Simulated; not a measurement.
Values are calculated unless marked as measured or tabulated.
Coulomb parameter of the 6d shell of the bohrium ion Bh+ in the model configuration [Rn] 5f14 6d5 7s1, as a second difference U = [E(n + 0.5) + E(n - 0.5) - 2 E(n)] / (0.5)^2 with all orbitals relaxed. "Bare": the charge of the atom changes with n. "Screened": the 7s shell takes up the change at fixed total charge, which measures U(6d,6d) + U(7s,7s) - 2 U(6d,7s). Level of theory: Dirac Kohn-Sham, PBE, spin-unpolarised, spherical densities, finite nucleus; open shells are shared between the two j in proportion to 2j + 1; Fermi nuclear charge, rms radius 5.97 fm (estimated from 0.836 A^(1/3) + 0.57 fm) (a radial shooting solver on a logarithmic mesh with Libxc functionals).

case                   configuration  E - E(n) (eV)
start              [Rn] 5f14 6d5 7s1          0.000
bare +0.5        [Rn] 5f14 6d5.5 7s1         -4.926
bare -0.5        [Rn] 5f14 6d4.5 7s1          7.161
screened +0.5  [Rn] 5f14 6d5.5 7s0.5          1.183
screened -0.5  [Rn] 5f14 6d4.5 7s1.5         -1.097

U(bare) = 8.939 eV, U(screened by 7s) = 0.344 eV.

Time and hardware: 5 timed runs behind this took 0.17 to 0.18 s of wall time each (median 0.18 s), on one thread (processor not recorded).
